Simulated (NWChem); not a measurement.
```csv
,SMILES,formula,geometry optimised at
A,BCC,C2H7B,PBE0/def2-SVP
B,[NH2][Nb](=[O])([F])[F],NbNH2OF2,PBE-D3(BJ)/def2-SVP
C,[Cl][ZrH3],ZrH3Cl,PBE0/def2-SVP
D,[SnH4],SnH4,PBE0/def2-SVP
```

Task: Rank by lowest singlet excitation energy, lowest first, as NWChem gives it at BHandHLYP/def2-SVP, full TDDFT; def2 core potentials past Kr. Flexible species stand in one conformer each, which need not be the lowest.

Result: C (4.36 eV), B (5.70 eV), A (6.16 eV), D (8.94 eV)
